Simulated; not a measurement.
The numbers below are computed, except where a source is named.
All-electron atom: Cm0.1+ in [Hg] 5f7 6p5.9 6d1 7s2 (fractional occupations, a model configuration).

Level of theory: scalar-relativistic Kohn-Sham, PBEsol, spin-unpolarised, spherical densities, finite nucleus; Fermi nuclear charge, rms radius 5.8153 fm (a radial shooting solver on a logarithmic mesh with Libxc functionals).

Energy parts (eV):
| part | energy |
|---|---|
| total | -848770.95 |
| kinetic | 1015511.61 |
| electron-nucleus | -2164267.45 |
| Hartree | 313653.07 |
| exchange-correlation | -13668.17 |

Orbitals (lengths in bohr, moments of r in powers of bohr; <r^-3> diverges for s and p1/2; r(90%) holds 90 % of the orbital's charge):
| orbital | occ. | eigenvalue (eV) | r(90%) | <r^-3> | <1/r> |
|---|---|---|---|---|---|
| 1s | 2 | -128662.9 | 0.0238 | - | 132.5 |
| 2s | 2 | -24463.48 | 0.0841 | - | 31.28 |
| 2p | 6 | -20024.19 | 0.0830 | 57020 | 25.51 |
| 3s | 2 | -6265.120 | 0.204 | - | 11.49 |
| 3p | 6 | -5044.785 | 0.215 | 14060 | 9.878 |
| 3d | 10 | -4051.083 | 0.203 | 1502 | 9.117 |
| 4s | 2 | -1639.044 | 0.427 | - | 5.029 |
| 4p | 6 | -1240.892 | 0.467 | 3783 | 4.375 |
| 4d | 10 | -863.1028 | 0.495 | 371.3 | 3.951 |
| 4f | 14 | -471.4039 | 0.505 | 84.54 | 3.613 |
| 5s | 2 | -374.3956 | 0.864 | - | 2.304 |
| 5p | 6 | -248.3999 | 0.983 | 942.9 | 1.975 |
| 5d | 10 | -121.9758 | 1.17 | 76.86 | 1.652 |
| 6s | 2 | -56.8760 | 1.91 | - | 0.9852 |
| 6p | 5.9 | -26.8765 | 2.43 | 148.9 | 0.7706 |
| 5f | 7 | -7.7605 | 1.97 | 8.555 | 1.093 |
| 7s | 2 | -5.1393 | 5.50 | - | 0.3324 |
| 6d | 1 | -2.7212 | 4.95 | 4.256 | 0.4233 |

The highest occupied level is 6d at -2.721 eV. The electron density at the nucleus is 9.637e+06 e/bohr^3 (large components only). Summed over all electrons, <r^2> = 95.06 bohr^2, which gives a Langevin (diamagnetic) susceptibility term of -75.3 x 10^-6 cm^3/mol.

Time and hardware: the run behind this took 0.19 s on one thread (processor not recorded).
